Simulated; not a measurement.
Fm+, 99 electrons, occupied as [Rn] 5f12 7s1. All-electron calculation, scalar-relativistic Kohn-Sham, PBE, spin-unpolarised, spherical densities, point nucleus; hard spherical wall at 3.5 bohr. Program: a radial shooting solver on a logarithmic mesh with Libxc functionals.

Local quantities along the radius. ELF = 1/(1 + alpha^2) is the electron localisation function; alpha = (tau - tau_W)/tau_unif compares the Pauli kinetic energy density with that of the uniform gas; -r V(r) is the screened charge that the Kohn-Sham potential presents (atomic units). tau is taken from the large components.

r (bohr)    ELF    alpha  -r V(r)
0.001017  1.000  0.01943    99.29
0.001345  0.999  0.02349    99.03
0.00178   0.999  0.02954    98.70
0.002355  0.998  0.03905    98.26
0.003116  0.997  0.05500    97.69
0.004123  0.993  0.08388    96.96
0.005455  0.981   0.1408    96.02
0.007276  0.933   0.2680    94.79
0.009626  0.772   0.5434    93.28
0.01274   0.477    1.047    91.39
0.01685   0.334    1.412    89.03
0.0223    0.462    1.080    86.18
0.0295    0.691   0.6685    82.73
0.03904   0.738   0.5956    78.57
0.05165   0.525   0.9509    73.66
0.06834   0.351    1.360    67.99
0.09115   0.590   0.8339    61.48
0.1206    0.686   0.6770    54.48
0.1596    0.378    1.282    46.98
0.2111    0.458    1.087    39.34
0.2794    0.712   0.6356    31.86
0.3696    0.485    1.031    24.95
0.4891    0.339    1.398    18.82
0.6471    0.632   0.7627    13.53
0.8562    0.519   0.9620    9.049
1.142     0.457    1.091    5.720
1.511     0.489    1.021    3.638
1.999     0.377    1.285    2.439
2.645     0.301    1.526    1.784

On this mesh the ELF has minima near r = 0.017, 0.068, 0.18, 0.43 bohr, which separate the shells, and maxima near 0.034 (0.74), 0.10 (0.69), 0.28 (0.71), 0.65 (0.63), 1.5 (0.49).

The run behind this took 0.29 s of wall time on one thread of Intel Xeon Platinum 8259CL. The host was shared, so the time is rough.
